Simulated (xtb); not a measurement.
C3H9O2Si, doublet, geometry from GFN2-xTB, atoms displaced at random by about 0.06 Å a coordinate; GFN2-xTB run with xtb 6.7.1.

A correct input:

Here is a job for xtb.
```
$ xtb mol.xyz --gfn 2 --chrg 0 --uhf 1 --ohess --json

# file mol.xyz
15

C     -2.21084038    -0.90854508    -0.30514563
O     -0.89478897    -0.80428489    -0.31006097
Si     0.05769473     0.23973473     0.54213658
C     -0.43306088     2.16572800     0.15548717
O      1.64033300     0.07991616    -0.04936275
C      2.21363178    -1.15997812    -0.37418424
H     -2.78947522    -0.00823002    -0.53484441
H     -2.52698635    -1.75036656    -1.09113454
H     -2.69011526    -1.24014648     0.64303912
H     -0.34203063     2.38131874    -0.89692442
H     -1.39046989     2.30174110     0.49877836
H      0.36302594     2.72096029     0.69706321
H      2.99330029    -0.81945941    -1.06879903
H      1.57080608    -1.65837504    -0.90119946
H      2.68173511    -1.51579986     0.38119174
```

It converges to -20.88185 Eh.

Edit:
```diff
-$ xtb mol.xyz --gfn 2 --chrg 0 --uhf 1 --ohess --json
+$ xtb mol.xyz --gfn 2 --chrg 0 --uhf 1 --ohess --solvent --json
```

### Question
What happens when this is run?

### Answer
An option is misspelt. The program ignores the option; the run is otherwise unchanged.

Edit:
```diff
-$ xtb mol.xyz --gfn 2 --chrg 0 --uhf 1 --ohess --json
+$ xtb mol.xyz --gfn 2 --chrg 0 --uhf 1 --ohess --alpb toleune --json
```

### Question
What does the program do after this edit?

### Answer
The solvent name is misspelt. The program stops before any SCF cycle: `-1- solv_model_loadInternalParam: solvent: 'toleune' is not parametrized`.

Edit:
```diff
-$ xtb mol.xyz --gfn 2 --chrg 0 --uhf 1 --ohess --json
+$ xtb mol.xyz --gfn 3 --chrg 0 --uhf 1 --ohess --json
```

### Question
What happens when this is run?

### Answer
--gfn 3 names no method. The program accepts it and gives the same energy as the correct input, -20.88185 Eh, so here the slip does no harm.
